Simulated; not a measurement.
The numbers below are computed, except where a source is named.
Mc, configuration [Rn] 5f14 6d10 7s2 7p3 (a chosen configuration; the ground configuration is not known). Level of theory: Dirac Kohn-Sham, BLYP, spin-unpolarised, spherical densities, point nucleus; open shells fill j = l - 1/2 first (a radial shooting solver on a logarithmic mesh with Libxc functionals).

Radial electron density D(r) = 4 pi r^2 rho(r):

| r (bohr) | D(r) (e/bohr) |
|---|---|
| 0.0005125 | 51.97 |
| 0.0007114 | 70.78 |
| 0.0009876 | 94.64 |
| 0.001371 | 123.4 |
| 0.001903 | 155.4 |
| 0.002642 | 186.6 |
| 0.003668 | 210.3 |
| 0.005091 | 218.6 |
| 0.007068 | 207.7 |
| 0.009811 | 186.2 |
| 0.01362 | 177.9 |
| 0.01891 | 200.8 |
| 0.02625 | 231.8 |
| 0.03644 | 222.0 |
| 0.05058 | 195.2 |
| 0.07021 | 224.1 |
| 0.09747 | 230.4 |
| 0.1353 | 172.4 |
| 0.1878 | 186.7 |
| 0.2607 | 148.6 |
| 0.362 | 81.51 |
| 0.4985 | 79.81 |
| 0.692 | 51.94 |
| 0.9606 | 27.84 |
| 1.333 | 15.86 |
| 1.851 | 7.743 |
| 2.57 | 2.918 |
| 3.567 | 0.8649 |
| 4.952 | 0.2234 |
| 6.874 | 0.04492 |
| 9.543 | 0.005167 |
| 13.25 | 0.0002420 |

D(r) has 5 maxima, at r = 0.00497, 0.0291, 0.0851, 0.202, 0.464 bohr, and minima at 0.0128, 0.0514, 0.147, 0.395 bohr, inside which lie 2.30, 10.47, 30.19, 63.81 electrons.

Timing: the calculation behind this took 0.3 s of wall time on one thread (processor not recorded).
